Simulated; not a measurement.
All-electron atom: the copper ion Cu22+ in 1s1 2s2 2p3 3p1 (not the ground configuration). Calculated with a radial shooting solver on a logarithmic mesh with Libxc functionals: Dirac Kohn-Sham, PBE, spin-unpolarised, spherical densities, finite nucleus; open shells fill j = l - 1/2 first; Fermi nuclear charge, rms radius 3.8823 fm.

Normalised radial functions P(r) = r R(r) (large component), r in bohr:

```
   r/bohr * 3p1/2 (the largest magnitude, 1.58, reaches the edge; | marks zero)
 0.002148                             *
 0.002403                             *
 0.002688                             *
 0.002982                             *
 0.003336                             *
 0.003701                             *
  0.00414                             *
  0.00463                             *
 0.005138                             *
 0.005747                             *
 0.006428                             *
 0.007132                             *
 0.007978                             |*
 0.008923                             |*
 0.009901                             |*
  0.01107                             |*
  0.01229                             |*
  0.01374                             |*
  0.01537                             | *
  0.01706                             | *
  0.01908                             | *
  0.02134                             |  *
  0.02368                             |  *
  0.02649                             |   *
  0.02963                             |    *
  0.03287                             |    *
  0.03677                             |     *
   0.0408                             |      *
  0.04563                             |       *
  0.05104                             |         *
  0.05664                             |          *
  0.06335                             |           *
  0.07085                             |            *
  0.07862                             |             *
  0.08794                             |              *
  0.09758                             |               *
   0.1091                             |               *
   0.1221                             |               *
   0.1355                             |              *
   0.1515                             |            *
   0.1695                             |          *
    0.188                             |      *
   0.2103                             |  *
   0.2352                           * |
    0.261                      *      |
    0.292                *            |
    0.324           *                 |
   0.3624      *                      |
   0.4053   *                         |
   0.4497  *                          |
    0.503  *                          |
   0.5626    *                        |
   0.6243       *                     |
   0.6983            *                |
    0.781                *            |
   0.8667                    *        |
   0.9694                       *     |
    1.076                          *  |
    1.203                           * |
    1.346                            *|
    1.493                             *
     1.67                             *
```

3p1/2: eigenvalue -853.36 eV, 1 radial node at r = 0.225 bohr, <r> = 0.496 bohr, 90 % of the charge inside 0.732 bohr.

The calculation behind this took 0.09 s of wall time on one thread of Arm Neoverse N1. The host was shared, so the time is rough.
